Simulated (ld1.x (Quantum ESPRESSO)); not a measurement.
**Logarithmic derivatives: lithium (Li), TM**

ld1.x (Quantum ESPRESSO) 7.5 input, shortened:

```
&input
   title='Li', zed=3., rel=0, dft='PZ', iswitch=3,
   config='[He] 2s0 2p0 3d-2'
 /
 &inputp
   pseudotype=2, tm=.true., lloc=1,
   nlcc=.false.
 /
3
1S  1  0   2.00   0.00  0.55  0.55  0.0
3D  3  2  -2.00  -0.10  3.45  3.45  0.0
2P  2  1   0.00   0.00  4.20  4.20  0.0
 &test
   configts(1)='1s2 2s0 2p0'
 /
```

The phase is arctan(r·u′/u) with u = r·R(r), unwrapped; energies in Ry, scanned from -6 to 5 Ry. A pole is an energy at which the radial function vanishes at the test radius. The pseudo phase is shifted by a multiple of π to meet the all-electron one at the reference energy, and phase errors are pseudo minus all-electron; the curves can meet again beyond the range given. Levels narrower than the energy grid can be missing from the lists of poles.

| channel | radius (bohr) | reference energy (Ry) | poles, all-electron | poles, pseudo | unbroken range about the reference energy with phases within 0.05 rad | phase error 1 Ry above the reference energy (rad) |
| --- | --- | --- | --- | --- | --- | --- |
| s | 4.57 | -4.38 | -0.29, 1.59, 4.59 | -0.35, 1.67, 4.85 | below -0.7 | +0.000 |
| p | 4.57 | -0.34 | -0.15, 1.41, 4.01 | -0.14, 1.66, 4.47 | below 0.2 | +0.493 |
| d | 4.57 | -0.10 | 0.76, 2.86 | 0.70, 2.51 | below 0.9 | -0.046 |

Phases in the s channel:

| E (Ry) | all-electron | pseudo |
| --- | --- | --- |
| -6.00 | 1.478 | 1.478 |
| -5.74 | 1.476 | 1.476 |
| -5.48 | 1.473 | 1.473 |
| -5.22 | 1.471 | 1.471 |
| -4.96 | 1.468 | 1.468 |
| -4.70 | 1.465 | 1.465 |
| -4.44 | 1.461 | 1.461 |
| -4.18 | 1.458 | 1.458 |
| -3.92 | 1.453 | 1.454 |
| -3.66 | 1.449 | 1.449 |
| -3.40 | 1.443 | 1.444 |
| -3.14 | 1.437 | 1.438 |
| -2.88 | 1.430 | 1.430 |
| -2.62 | 1.422 | 1.422 |
| -2.36 | 1.412 | 1.412 |
| -2.10 | 1.399 | 1.400 |
| -1.84 | 1.383 | 1.384 |
| -1.58 | 1.362 | 1.362 |
| -1.32 | 1.329 | 1.330 |
| -1.06 | 1.272 | 1.272 |
| -0.80 | 1.124 | 1.113 |
| -0.54 | -0.315 | -0.787 |
| -0.28 | -1.582 | -1.647 |
| -0.02 | -1.779 | -1.827 |
| 0.24 | -2.014 | -2.087 |
| 0.50 | -2.946 | -3.114 |
| 0.76 | -4.256 | -4.259 |
| 1.02 | -4.533 | -4.522 |
| 1.28 | -4.639 | -4.627 |
| 1.54 | -4.702 | -4.688 |
| 1.80 | -4.751 | -4.735 |
| 2.06 | -4.801 | -4.779 |
| 2.32 | -4.868 | -4.831 |
| 2.58 | -4.995 | -4.911 |
| 2.84 | -5.464 | -5.097 |
| 3.10 | -7.178 | -6.054 |
| 3.36 | -7.600 | -7.405 |
| 3.62 | -7.717 | -7.647 |
| 3.88 | -7.774 | -7.735 |
| 4.14 | -7.810 | -7.782 |
| 4.40 | -7.837 | -7.814 |
| 4.66 | -7.860 | -7.838 |
| 4.92 | -7.882 | -7.860 |

Timing: the run behind this needed 0.79 s on one thread (processor not recorded).
